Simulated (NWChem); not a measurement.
```
                    SMILES          formula  geometry optimised at
-  -----------------------  ---------------  ---------------------
A                  CC(C)Cl           C3H7Cl          PBE0/def2-SVP
B                 O1CCOCC1           C4H8O2    PBE-D3(BJ)/def2-SVP
C  [OH][Ta]([OH])(=[S])[F]         TaH2SO2F    PBE-D3(BJ)/def2-SVP
D                   I[Si]N  SiNH2I, singlet          PBE0/def2-SVP
```

Problem. Rank by dipole moment, lowest first, as NWChem gives it at r2SCAN0/def2-SVP; def2 core potentials past Kr. Flexible species stand in one conformer each, which need not be the lowest.

Solution. B (0.00 D), A (2.15 D), C (2.61 D), D (3.35 D)
